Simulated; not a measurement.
Reactions of `CCB(O)S`.

Computed with an electronic-structure code on PBE0-D4/def2-TZVP structures; ΔE is electronic, products minus reactants. CCSD(T)/CBS is the MP2 limit (def2-TZVPP, def2-QZVPP) plus CCSD(T) − MP2 in def2-TZVPP, frozen cores. This one scheme is used for every species, atoms too. Functionals use def2-TZVPP. Open shells (•) are unrestricted, without spin–orbit coupling. Spin–orbit coupling would lower the free atoms: a little for B, C, O, S. For Br outer-core shells are correlated without core-valence functions, so the limit isn't a true one: a few kJ/mol of doubt a bond, and 10 to 20 or more in all where bonds break to atoms. Scalar relativity is left out up to krypton. Each species was taken in one conformer, which may not be the lowest.

```csv
reaction,HF/CBS(def2) (kcal/mol),ωB97X-V (kcal/mol),B2PLYP (kcal/mol),r2SCAN-D4 (kcal/mol),CCSD(T)/CBS(def2) (kcal/mol)
`CCB(O)S` + H–F → `CCB(F)S` + H₂O,-5.2,-3.4,-3.7,-3.5,-2.5
`CCB(O)S` + H₂S → `OB(S)S` + ethane,-14.1,-14.0,-14.9,-15.2,-13.8
`CCB(O)S` + HBr → `CCB(S)Br` + H₂O,14.2,11.2,11.1,10.7,8.4
`CCB(O)S` → B• + 2 C• + 7 H• + O• + S•,840.1,1123.3,1110.3,1127.9,1120.1
`CCB(O)S` + HBr → `CCB(O)Br` + H₂S,-3.6,-2.5,-2.6,-1.9,-3.2
`CCB(O)S` + `O=CO` → `O=COB(O)S` + ethane,-27.8,-24.5,-25.6,-24.8,-24.4
`CCB(O)S` → `OBS` + ethylene,27.9,37.9,32.5,37.6,35.0
`CCB(O)S` → `COB(C)S`,8.1,8.7,8.7,8.8,9.6
`CCB(O)S` + H₂ → `CCBO` + H₂S,6.9,12.8,12.0,15.4,13.4
`CCB(O)S` + HCl → `CCB(S)Cl` + H₂O,11.4,9.0,9.1,8.6,7.5
```

Largest T1 diagnostic: 0.016, for `O=CO`.

Wall times of runs on species here (2 to 12 atoms): PBE0-D4/def2-TZVPP single point (19 runs), 0.05 to 5.5 s each; wB97X-V/def2-TZVPP single point (19 runs), 0.15 to 15 s each; PBE0-D4/def2-TZVP relaxation (19 runs), 0.15 to 51 s each; PBE0-D4/def2-TZVP vibrational analysis (18 runs), 0.15 s to 4 min each. They ran on 2 to 4 threads of various AMD EPYC and Arm Neoverse processors (where recorded). Some hosts were shared, so the times are rough. The program was a development build.
